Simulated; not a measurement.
The thorium ion Th8+, 82 electrons, occupied as [Hg] 6p2.

All-electron calculation, scalar-relativistic Kohn-Sham, LDA (Slater exchange, Perdew-Wang correlation), spin-polarised, spherical densities, finite nucleus; open shells are filled with parallel spins first (spin-orbit coupling, left out, can overturn this in heavy ions); Fermi nuclear charge, rms radius 5.7848 fm. Program: a radial shooting solver on a logarithmic mesh with Libxc functionals.

Energy parts (hartree):
part                       energy
total                 -26406.0028
kinetic                30737.7307
electron-nucleus      -66283.1930
Hartree                 9576.2975
exchange-correlation    -436.8379

Orbitals (lengths in bohr, moments of r in powers of bohr; <r^-3> diverges for s and p1/2; r(max) is where P^2 peaks):
[
 {"orbital": "1s up", "occ.": "1", "eigenvalue (hartree)": "-4039.684", "<r^4>": "2.206e-07", "<r^-3>": "-", "r(max)": "0.008461", "<r^2>": "0.0002789"},
 {"orbital": "1s down", "occ.": "1", "eigenvalue (hartree)": "-4039.680", "<r^4>": "2.206e-07", "<r^-3>": "-", "r(max)": "0.008461", "<r^2>": "0.0002789"},
 {"orbital": "2s up", "occ.": "1", "eigenvalue (hartree)": "-752.1334", "<r^4>": "0.00003054", "<r^-3>": "-", "r(max)": "0.05000", "<r^2>": "0.004178"},
 {"orbital": "2s down", "occ.": "1", "eigenvalue (hartree)": "-752.1312", "<r^4>": "0.00003054", "<r^-3>": "-", "r(max)": "0.05000", "<r^2>": "0.004178"},
 {"orbital": "2p up", "occ.": "3", "eigenvalue (hartree)": "-630.7478", "<r^4>": "0.00002716", "<r^-3>": "43250", "r(max)": "0.04244", "<r^2>": "0.003691"},
 {"orbital": "2p down", "occ.": "3", "eigenvalue (hartree)": "-630.7446", "<r^4>": "0.00002716", "<r^-3>": "43250", "r(max)": "0.04244", "<r^2>": "0.003691"},
 {"orbital": "3s up", "occ.": "1", "eigenvalue (hartree)": "-191.1509", "<r^4>": "0.001080", "<r^-3>": "-", "r(max)": "0.1413", "<r^2>": "0.02677"},
 {"orbital": "3s down", "occ.": "1", "eigenvalue (hartree)": "-191.1482", "<r^4>": "0.001080", "<r^-3>": "-", "r(max)": "0.1413", "<r^2>": "0.02677"},
 {"orbital": "3p up", "occ.": "3", "eigenvalue (hartree)": "-157.2398", "<r^4>": "0.001266", "<r^-3>": "10400", "r(max)": "0.1435", "<r^2>": "0.02845"},
 {"orbital": "3p down", "occ.": "3", "eigenvalue (hartree)": "-157.2369", "<r^4>": "0.001266", "<r^-3>": "10400", "r(max)": "0.1435", "<r^2>": "0.02845"},
 {"orbital": "3d up", "occ.": "5", "eigenvalue (hartree)": "-126.6555", "<r^4>": "0.0009746", "<r^-3>": "1179", "r(max)": "0.1171", "<r^2>": "0.02364"},
 {"orbital": "3d down", "occ.": "5", "eigenvalue (hartree)": "-126.6528", "<r^4>": "0.0009746", "<r^-3>": "1179", "r(max)": "0.1171", "<r^2>": "0.02364"},
 {"orbital": "4s up", "occ.": "1", "eigenvalue (hartree)": "-50.64829", "<r^4>": "0.02214", "<r^-3>": "-", "r(max)": "0.3151", "<r^2>": "0.1243"},
 {"orbital": "4s down", "occ.": "1", "eigenvalue (hartree)": "-50.64425", "<r^4>": "0.02214", "<r^-3>": "-", "r(max)": "0.3151", "<r^2>": "0.1243"},
 {"orbital": "4p up", "occ.": "3", "eigenvalue (hartree)": "-39.54898", "<r^4>": "0.03044", "<r^-3>": "2703", "r(max)": "0.3357", "<r^2>": "0.1444"},
 {"orbital": "4p down", "occ.": "3", "eigenvalue (hartree)": "-39.54464", "<r^4>": "0.03044", "<r^-3>": "2703", "r(max)": "0.3357", "<r^2>": "0.1444"},
 {"orbital": "4d up", "occ.": "5", "eigenvalue (hartree)": "-27.99828", "<r^4>": "0.03862", "<r^-3>": "277.9", "r(max)": "0.3391", "<r^2>": "0.1582"},
 {"orbital": "4d down", "occ.": "5", "eigenvalue (hartree)": "-27.99360", "<r^4>": "0.03861", "<r^-3>": "277.9", "r(max)": "0.3391", "<r^2>": "0.1581"},
 {"orbital": "4f up", "occ.": "7", "eigenvalue (hartree)": "-15.62370", "<r^4>": "0.04659", "<r^-3>": "61.28", "r(max)": "0.2958", "<r^2>": "0.1607"},
 {"orbital": "4f down", "occ.": "7", "eigenvalue (hartree)": "-15.61886", "<r^4>": "0.04655", "<r^-3>": "61.30", "r(max)": "0.2957", "<r^2>": "0.1606"},
 {"orbital": "5s up", "occ.": "1", "eigenvalue (hartree)": "-13.85920", "<r^4>": "0.4102", "<r^-3>": "-", "r(max)": "0.6587", "<r^2>": "0.5408"},
 {"orbital": "5s down", "occ.": "1", "eigenvalue (hartree)": "-13.84898", "<r^4>": "0.4094", "<r^-3>": "-", "r(max)": "0.6588", "<r^2>": "0.5405"},
 {"orbital": "5p up", "occ.": "3", "eigenvalue (hartree)": "-10.44761", "<r^4>": "0.6694", "<r^-3>": "628.2", "r(max)": "0.7310", "<r^2>": "0.6851"},
 {"orbital": "5p down", "occ.": "3", "eigenvalue (hartree)": "-10.43585", "<r^4>": "0.6656", "<r^-3>": "629.0", "r(max)": "0.7310", "<r^2>": "0.6838"},
 {"orbital": "5d up", "occ.": "5", "eigenvalue (hartree)": "-6.75699", "<r^4>": "1.352", "<r^-3>": "52.54", "r(max)": "0.8309", "<r^2>": "0.9529"},
 {"orbital": "5d down", "occ.": "5", "eigenvalue (hartree)": "-6.73787", "<r^4>": "1.329", "<r^-3>": "52.87", "r(max)": "0.8303", "<r^2>": "0.9462"},
 {"orbital": "6s up", "occ.": "1", "eigenvalue (hartree)": "-4.90909", "<r^4>": "7.268", "<r^-3>": "-", "r(max)": "1.373", "<r^2>": "2.306"},
 {"orbital": "6s down", "occ.": "1", "eigenvalue (hartree)": "-4.84220", "<r^4>": "7.191", "<r^-3>": "-", "r(max)": "1.366", "<r^2>": "2.290"},
 {"orbital": "6p up", "occ.": "2", "eigenvalue (hartree)": "-3.93038", "<r^4>": "12.62", "<r^-3>": "144.0", "r(max)": "1.576", "<r^2>": "3.038"},
 {"orbital": "6p down", "occ.": "0", "eigenvalue (hartree)": "-3.85459", "<r^4>": "12.69", "<r^-3>": "145.1", "r(max)": "1.571", "<r^2>": "3.039"}
]

The highest occupied level is 6p up at -106.95 eV. The spin density at the nucleus is -25.98 e/bohr^3 (1s -2.89, 2s 0.78, 3s 0.64, 4s -0.06, 5s -0.98, 6s -23.47). For comparison, the ionisation energy in NIST's Atomic Spectra Database is 118 eV (theoretical). In exact Kohn-Sham theory the highest level is minus the ionisation energy, but local and semilocal functionals leave it too shallow, through self-interaction and a potential that decays too fast; potentials with the right tail come closer. Summed over all electrons, <r^2> = 30.79 bohr^2, which gives a Langevin (diamagnetic) susceptibility term of -24.4 x 10^-6 cm^3/mol. The density falls to 0.001 e/bohr^3 at r = 2.95 bohr.

Time and hardware: the run behind this needed 0.29 s of wall time on one thread (processor not recorded).
